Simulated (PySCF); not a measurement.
## At2: energy against distance

Set-up: basis At cc-pVTZ-PP with ECP60; scalar-relativistic core potentials; PySCF 2.14. Energies in eV from At + At in their ground configurations at the same level. State: ¹Σg⁺ (singlet), closed shell.

All columns are PBE0.

```csv
R (Å),E (eV),HOMO (eV),LUMO (eV),Mayer bond order,⟨S²⟩
2.453,-0.526,-6.48,-1.99,1.22,0.00
2.567,-1.279,-6.64,-2.55,1.18,0.00
2.681,-1.670,-6.79,-3.06,1.16,0.00
2.766,-1.798,-6.89,-3.41,1.14,0.00
2.852,-1.826,-6.98,-3.73,1.12,0.00
2.938,-1.782,-7.06,-4.03,1.10,0.00
3.052,-1.647,-7.16,-4.39,1.08,0.00
3.194,-1.403,-7.27,-4.78,1.06,0.00
3.365,-1.062,-7.37,-5.18,1.04,0.00
3.594,-0.600,-7.48,-5.60,1.03,0.00
```

Spin–orbit coupling is left out, which matters for elements this heavy, above all for dissociation energies.
